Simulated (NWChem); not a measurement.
# C2H5FOSi; SMILES O=C[C@H](F)[SiH3]

```xyz
10

O      0.8076     1.9865     0.0909
C     -0.2042     1.3684     0.2813
C     -0.5082     0.0411    -0.3578
F     -1.7348    -0.4131     0.0811
Si     0.8353    -1.2807     0.0232
H     -1.0157     1.7236     0.9702
H     -0.5477     0.1917    -1.4539
H      0.3657    -2.5731    -0.5513
H      0.9798    -1.4006     1.5021
H      2.1219    -0.8647    -0.6001
```
Atoms are numbered in this order, from 1.

Level: PBE0/def2-SVP (NWChem), optimised geometry, unscaled harmonic frequencies. 

Question: List the harmonic frequencies with IR intensities, and the thermochemistry.

Answer: 
```csv
frequency (cm⁻¹),IR intensity (km/mol)
70,12.0
142,3.3
167,2.4
259,8.1
338,22.9
530,7.1
561,6.9
640,18.2
712,23.5
901,218.5
935,39.8
937,42.1
943,7.7
1082,58.3
1125,58.9
1170,28.1
1296,2.8
1380,14.9
1880,155.5
2252,43.1
2265,91.3
2272,75.1
2925,87.9
3058,3.2
```

The zero-point energy is 39.8 kcal/mol, the thermal correction to the enthalpy at 298.15 K (with zero-point energy) is 44.6 kcal/mol and the heat capacity Cv is 22.0 cal/(mol K). The entropy at 298.15 K and 1 atm (symmetry number 1) is 80.9 cal/(mol K). The dipole moment is 1.24 D.

Rigid rotor and harmonic oscillator; modes under 100 cm⁻¹ make the entropy uncertain.
